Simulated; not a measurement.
Basis-set series for CH3BrO2Zn, SMILES `OC[O][Zn][Br]`. Total charge 0; spin multiplicity 1. All single points use the PBE0-D4/def2-TZVP geometry. It is one conformer, not always the lowest.

```
functional       basis  functions  energy (Eh)  HOMO (eV)  LUMO (eV)
   PBE0-D4  def2-TZVPP        247  -4543.32133      -7.63      -0.81
   PBE0-D4  def2-QZVPP        450  -4543.43017      -7.66      -0.89
   ωB97M-V  def2-TZVPP        247  -4543.76970     -10.00       0.85
   ωB97M-V  def2-QZVPP        450  -4543.87461     -10.04       0.48
```

Question: Give the rows for def2-SVP. (An estimate is asked.)

Answer: The calculation gave: 
| functional | basis | functions | energy (Eh) | HOMO (eV) | LUMO (eV) |
| --- | --- | --- | --- | --- | --- |
| PBE0-D4 | def2-SVP | 120 | -4542.52476 | -7.32 | -0.55 |
| ωB97M-V | def2-SVP | 120 | -4542.96906 | -9.67 | 1.04 |

Positive LUMOs are unbound and depend on the basis. Scalar relativity is left out up to krypton.

All numbers were calculated with an electronic-structure code.

Wall-clock times of runs on this molecule (8 atoms): PBE0-D4/def2-SVP single point, 2 s; PBE0-D4/def2-QZVPP single point, 15 s; wB97M-V/def2-TZVPP single point, 20 s; PBE0-D4/def2-TZVP vibrational analysis, 3.6 min. They ran on 4 threads of Arm Neoverse V1. The hosts were shared with other jobs. The program was a development build.
